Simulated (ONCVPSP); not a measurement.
Building the ONCV potential for molybdenum (Mo) (LDA (Perdew-Wang 92), scalar-relativistic).

ONCVPSP 4.0.1 input, shortened (lines: element, Z, core and valence counts, functional; n l f; lmax; l rc ep ncon nbas qcut; lloc lpopt rc5 dvloc0; l nproj debl; icmod fcfact rcfact), LDA (Perdew-Wang 92), scalar-relativistic:

```
  Mo 42.00    6    3  -001012      upf
    1    0    2.00
    2    0    2.00
    2    1    6.00
    3    0    2.00
    3    1    6.00
    3    2   10.00
    4    0    2.00
    4    1    6.00
    4    2    5.00
    3
    0    1.55    0.00    5    9    9.30
    1    1.90    0.00    3    7    9.00
    2    1.80    0.00    4    7    5.40
    3    1.95    0.08    4    7    6.40
    4    5    0.95    0.00
    0    2    3.80
    1    2    2.60
    2    2    1.60
    3    2    1.60
    3    5.00    1.30
```

(1) Does this generation succeed?

Answers

(1) No. ONCVPSP 4.0.1 stopped with "ERROR pspot: first pseudo wave function has node, program will stop": the optimised pseudo-wave of the first projector has a node, so the radial equation cannot be inverted for a potential. It happened in the s channel.

The ONCVPSP run behind this lasted 0.68 s of wall time on one thread (processor not recorded).
